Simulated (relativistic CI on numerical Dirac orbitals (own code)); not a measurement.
Radial Dirac CI calculation of Es⁺: levels, rates and radial parameters.

Command:

```sh
python run_levels.py task.json out
```

Input:

```
atom Es  Z=99  charge=1  electrons=98
nucleus A=252  rms_radius_fm=5.8505
hamiltonian dirac-coulomb  breit=on  qed=on  c_scale=1
orbitals kli  potential=per-configuration
slater_scale 0.85
correlation p86
mixing on
configurations
  [Rn] 5f11 7s
  [Rn] 5f10 7s2
  [Rn] 5f12
  [Rn] 5f11 7p
  [Rn] 5f11 6d
  [Rn] 5f10 6d 7s
  [Rn] 5f11 7d
  [Rn] 5f10 6d2
  [Rn] 5f10 6d 7p
  [Rn] 5f10 7s 7p
  [Rn] 5f11 8s
  [Rn] 5f11 8p
  [Rn] 5f11 9s
  [Rn] 5f11 6f
  [Rn] 5f11 9p
  [Rn] 5f11 10p
  [Rn] 5f10 8s2
end
```

Hardware: one thread of Neoverse-V1, on a shared host. Rates were computed among at most 60 levels.

(1) How large is the problem, and how long does it take?

## Answers

(1) 15870 determinants at the lowest M give 15870 levels; 188 SCF iterations in all; about 68 s of CPU and 0.93 GiB at the peak.
